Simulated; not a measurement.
Relaxation of C2H9ClSi2 (intended: SMILES C[SiH2][Si@@H](C)Cl; flat 2D drawing with 0.05 A of noise). Method: PBE0/def2-TZVP, restricted.

Input:
```yaml
crystal:
  periodic: [false, false, false]
  atoms:
    - { symbol: C, position_ang: [2.555, -0.4222, -0.0255] }
    - { symbol: Si, position_ang: [0.6677, 0.3335, -0.0601] }
    - { symbol: Si, position_ang: [-1.2123, 1.1496, 0.039] }
    - { symbol: C, position_ang: [-1.9998, -0.8408, -0.0049] }
    - { symbol: Cl, position_ang: [-3.1333, 1.6811, 0.0214] }
    - { symbol: H, position_ang: [2.046, -1.3905, 0.0615] }
    - { symbol: H, position_ang: [2.8407, 0.6164, -0.1094] }
    - { symbol: H, position_ang: [3.5644, -0.7311, 0.0605] }
    - { symbol: H, position_ang: [0.3165, -1.086, 0.0753] }
    - { symbol: H, position_ang: [1.1577, 1.7671, -0.0078] }
    - { symbol: H, position_ang: [-0.5842, 2.4786, 0.0023] }
    - { symbol: H, position_ang: [-2.9405, -0.4227, 0.0058] }
    - { symbol: H, position_ang: [-0.9535, -1.3464, -0.0063] }
    - { symbol: H, position_ang: [-2.3244, -1.7866, -0.0518] }
basis:
  gaussian: { orbitals: def2-TZVP }
hamiltonian:
  xc: pbe0
magnetization:
  spin_polarized: false
relax:
  f_tol: 0.004
  max_steps: 150
  escape_saddle: false
```

Output:

```
[...]
relax step  24: F+E_penalty+E_count = -30488.96035686 eV  Δ(F+E_penalty+E_count) = +1.155e-2 eV  max|allowed force component| = 2.751e-1 eV/Å  Δτ_max = 0.1828 Å  (29 SCF iters, rejected (line search))
these checks for a lower state are left out or cut short: starts, cluster_reference, orbital_swaps, neighbouring_geometries, increment
integrals: 0.19 GiB planned
1560 factors; their error is unknown
mean field: 1.53 GiB planned
mean field evaluation 192: about -30488.8934 eV, gradient 3.7e-2 eV
mean field -30488.98902335 eV, -1120.4496804290 hartree, gradient 9.7e-6 eV, S^2 0.000000; 0 other end points of the search recorded, 0 dependent functions left out
the calculation of the forces begins
reference -30488.98906146 eV, -1120.4496818297 hartree; 33, 33 occupied and 194, 194 virtual orbitals, 1560 factors
relax step  25: F+E_penalty+E_count = -30488.98902335 eV  Δ(F+E_penalty+E_count) = -1.712e-2 eV  max|allowed force component| = 2.378e-2 eV/Å  Δτ_max = 0.0914 Å  (29 SCF iters, accepted)
these checks for a lower state are left out or cut short: starts, cluster_reference, orbital_swaps, neighbouring_geometries, increment
integrals: 0.19 GiB planned
1560 factors; their error is unknown
mean field: 1.54 GiB planned
mean field -30488.99262724 eV, -1120.4498128697 hartree, gradient 9.4e-6 eV, S^2 0.000000; 0 other end points of the search recorded, 0 dependent functions left out
the calculation of the forces begins
reference -30488.99266527 eV, -1120.4498142671 hartree; 33, 33 occupied and 194, 194 virtual orbitals, 1560 factors
relax step  26: F+E_penalty+E_count = -30488.99262724 eV  Δ(F+E_penalty+E_count) = -3.604e-3 eV  max|allowed force component| = 2.346e-2 eV/Å  Δτ_max = 0.0707 Å  (29 SCF iters, accepted)
these checks for a lower state are left out or cut short: starts, cluster_reference, orbital_swaps, neighbouring_geometries, increment
integrals: 0.19 GiB planned
1560 factors; their error is unknown
mean field: 1.54 GiB planned
mean field -30488.99287350 eV, -1120.4498219196 hartree, gradient 9.1e-6 eV, S^2 0.000000; 0 other end points of the search recorded, 0 dependent functions left out
the calculation of the forces begins
reference -30488.99291145 eV, -1120.4498233141 hartree; 33, 33 occupied and 194, 194 virtual orbitals, 1560 factors
relax step  27: F+E_penalty+E_count = -30488.99287350 eV  Δ(F+E_penalty+E_count) = -2.463e-4 eV  max|allowed force component| = 3.817e-2 eV/Å  Δτ_max = 0.0405 Å  (28 SCF iters, accepted)
these checks for a lower state are left out or cut short: starts, cluster_reference, orbital_swaps, neighbouring_geometries, increment
integrals: 0.19 GiB planned
1560 factors; their error is unknown
mean field: 1.54 GiB planned
mean field -30488.99319213 eV, -1120.4498336290 hartree, gradient 9.0e-6 eV, S^2 0.000000; 0 other end points of the search recorded, 0 dependent functions left out
the calculation of the forces begins
reference -30488.99323007 eV, -1120.4498350231 hartree; 33, 33 occupied and 194, 194 virtual orbitals, 1560 factors
relax step  28: F+E_penalty+E_count = -30488.99319213 eV  Δ(F+E_penalty+E_count) = -3.186e-4 eV  max|allowed force component| = 1.435e-2 eV/Å  Δτ_max = 0.0136 Å  (30 SCF iters, accepted)
these checks for a lower state are left out or cut short: starts, cluster_reference, orbital_swaps, neighbouring_geometries, increment
integrals: 0.19 GiB planned
1560 factors; their error is unknown
mean field: 1.54 GiB planned
mean field evaluation 224: about -30488.9934 eV, gradient 9.0e-6 eV
mean field -30488.99343780 eV, -1120.4498426571 hartree, gradient 9.0e-6 eV, S^2 0.000000; 0 other end points of the search recorded, 0 dependent functions left out
the calculation of the forces begins
reference -30488.99347573 eV, -1120.4498440512 hartree; 33, 33 occupied and 194, 194 virtual orbitals, 1560 factors
relax step  29: F+E_penalty+E_count = -30488.99343780 eV  Δ(F+E_penalty+E_count) = -2.457e-4 eV  max|allowed force component| = 4.108e-3 eV/Å  Δτ_max = 0.0205 Å  (30 SCF iters, accepted)
these checks for a lower state are left out or cut short: starts, cluster_reference, orbital_swaps, neighbouring_geometries, increment
integrals: 0.19 GiB planned
1560 factors; their error is unknown
mean field: 1.54 GiB planned
mean field -30488.99355115 eV, -1120.4498468229 hartree, gradient 8.9e-6 eV, S^2 0.000000; 0 other end points of the search recorded, 0 dependent functions left out
the calculation of the forces begins
reference -30488.99358908 eV, -1120.4498482165 hartree; 33, 33 occupied and 194, 194 virtual orbitals, 1560 factors
relax step  30: F+E_penalty+E_count = -30488.99355115 eV  Δ(F+E_penalty+E_count) = -1.134e-4 eV  max|allowed force component| = 1.163e-2 eV/Å  Δτ_max = 0.0266 Å  (29 SCF iters, accepted)
these checks for a lower state are left out or cut short: starts, cluster_reference, orbital_swaps, neighbouring_geometries, increment
integrals: 0.19 GiB planned
1560 factors; their error is unknown
mean field: 1.54 GiB planned
mean field -30488.99358557 eV, -1120.4498480875 hartree, gradient 9.0e-6 eV, S^2 0.000000; 0 other end points of the search recorded, 0 dependent functions left out
the calculation of the forces begins
reference -30488.99362348 eV, -1120.4498494808 hartree; 33, 33 occupied and 194, 194 virtual orbitals, 1560 factors
relax step  31: F+E_penalty+E_count = -30488.99358557 eV  Δ(F+E_penalty+E_count) = -3.441e-5 eV  max|allowed force component| = 1.017e-2 eV/Å  Δτ_max = 0.0119 Å  (30 SCF iters, accepted)
these checks for a lower state are left out or cut short: starts, cluster_reference, orbital_swaps, neighbouring_geometries, increment
integrals: 0.19 GiB planned
1560 factors; their error is unknown
mean field: 1.54 GiB planned
mean field -30488.99360111 eV, -1120.4498486587 hartree, gradient 8.9e-6 eV, S^2 0.000000; 0 other end points of the search recorded, 0 dependent functions left out
the calculation of the forces begins
reference -30488.99363902 eV, -1120.4498500517 hartree; 33, 33 occupied and 194, 194 virtual orbitals, 1560 factors
relax step  32: F+E_penalty+E_count = -30488.99360111 eV  Δ(F+E_penalty+E_count) = -1.554e-5 eV  max|allowed force component| = 4.995e-3 eV/Å  Δτ_max = 0.0113 Å  (30 SCF iters, accepted)
these checks for a lower state are left out or cut short: starts, cluster_reference, orbital_swaps, neighbouring_geometries, increment
integrals: 0.19 GiB planned
1560 factors; their error is unknown
mean field: 1.54 GiB planned
mean field -30488.99360867 eV, -1120.4498489365 hartree, gradient 2.6e-5 eV, S^2 0.000000; 0 other end points of the search recorded, 0 dependent functions left out
the calculation of the forces begins
reference -30488.99364658 eV, -1120.4498503296 hartree; 33, 33 occupied and 194, 194 virtual orbitals, 1560 factors
relax step  33: F+E_penalty+E_count = -30488.99360867 eV  Δ(F+E_penalty+E_count) = -7.561e-6 eV  max|allowed force component| = 3.024e-3 eV/Å  Δτ_max = 0.0028 Å  (22 SCF iters, accepted)
integrals: 0.19 GiB planned
1560 factors; their error is unknown
mean field: 1.54 GiB planned
mean field evaluation 256: about -30474.8895 eV, gradient 7.2e1 eV
mean field -30488.99360867 eV, -1120.4498489365 hartree, gradient 2.8e-5 eV, S^2 0.000000; 1 other end points of the search recorded, 0 dependent functions left out
the calculation of the forces begins
reference -30488.99364658 eV, -1120.4498503295 hartree; 33, 33 occupied and 194, 194 virtual orbitals, 1560 factors
Total energy: -30488.99364658 eV, -1120.4498503295 hartree
Atom 0 at     2.142453    -0.301712     0.410272 Å, force    -0.003024    -0.000625    -0.000250 eV/Å
Atom 1 at     1.037196     0.653479    -0.767441 Å, force     0.000975     0.000217    -0.000630 eV/Å
Atom 2 at    -1.180656     0.720898    -0.007801 Å, force    -0.001982     0.000820     0.002820 eV/Å
Atom 3 at    -2.004353    -0.952294     0.083821 Å, force     0.001749    -0.000775    -0.001792 eV/Å
Atom 4 at    -1.149013     1.537528     1.904539 Å, force     0.000772    -0.000353     0.000410 eV/Å
Atom 5 at     1.826054    -1.344240     0.487117 Å, force     0.001244     0.000546     0.000149 eV/Å
Atom 6 at     3.177889    -0.285829     0.063216 Å, force     0.001272    -0.000589    -0.000276 eV/Å
Atom 7 at     2.108413     0.139378     1.408663 Å, force     0.000087     0.000350     0.000168 eV/Å
Atom 8 at     1.052225     0.023561    -2.120828 Å, force     0.000058     0.000130    -0.000076 eV/Å
Atom 9 at     1.521849     2.054056    -0.918504 Å, force    -0.000896    -0.000442     0.000280 eV/Å
Atom 10 at    -2.005432     1.640745    -0.837181 Å, force     0.000387     0.000160    -0.001868 eV/Å
Atom 11 at    -3.014310    -0.859781     0.489184 Å, force    -0.000206     0.000525     0.000527 eV/Å
Atom 12 at    -1.439465    -1.635760     0.721047 Å, force    -0.000598     0.000192     0.000640 eV/Å
Atom 13 at    -2.072850    -1.390028    -0.916101 Å, force     0.000162    -0.000155    -0.000103 eV/Å
Dipole moment:     0.073218    -0.351128    -0.172601 e Å
```

Vibrations at the relaxed geometry, end of the output:

```
Atom 6 at     3.177889    -0.285829     0.063216 Å, force     0.001285    -0.000600    -0.000247 eV/Å
Atom 7 at     2.108413     0.139378     1.408663 Å, force     0.000074     0.000383     0.000144 eV/Å
Atom 8 at     1.052225     0.023561    -2.120828 Å, force     0.000067     0.000133    -0.000076 eV/Å
Atom 9 at     1.521849     2.054056    -0.918504 Å, force    -0.000874    -0.000460     0.000246 eV/Å
Atom 10 at    -2.005432     1.640745    -0.837181 Å, force     0.000434     0.000214    -0.001861 eV/Å
Atom 11 at    -3.014310    -0.859780     0.489183 Å, force    -0.000227     0.000521     0.000505 eV/Å
Atom 12 at    -1.439465    -1.635760     0.721047 Å, force    -0.000639     0.000242     0.000762 eV/Å
Atom 13 at    -2.072850    -1.390028    -0.916101 Å, force     0.000095    -0.000169    -0.000097 eV/Å
Dipole moment:     0.073223    -0.351132    -0.172595 e Å
Vibrations: 39.40 86.86 111.52 163.21 166.33 184.85 249.07 396.24 434.15 520.07 598.00 639.46 676.54 707.85 732.73 744.08 812.72 871.87 887.70 904.13 933.75 1272.77 1275.56 1441.73 1447.77 1452.28 1452.72 2190.49 2206.17 2212.99 3049.61 3054.71 3134.73 3139.94 3143.24 3144.30 cm⁻¹, zero-point energy 2.757380 eV
```

Outcome: the intended bonds are there; minimum. Another start of this set ends 0.19 kcal/mol lower at this level (same bonds; that end against this one: another conformation, C–Si–Si–C torsions 174° against 64°; C1). Bonds are judged by distance (1.2 times the sum of covalent radii, 1.32 for bridging hydrogen, 1.5 where pieces are held stiffly; atoms across a flat four-ring of two O, N, S or halogen bridges, and doubly bridged s-block atoms, are not joined).
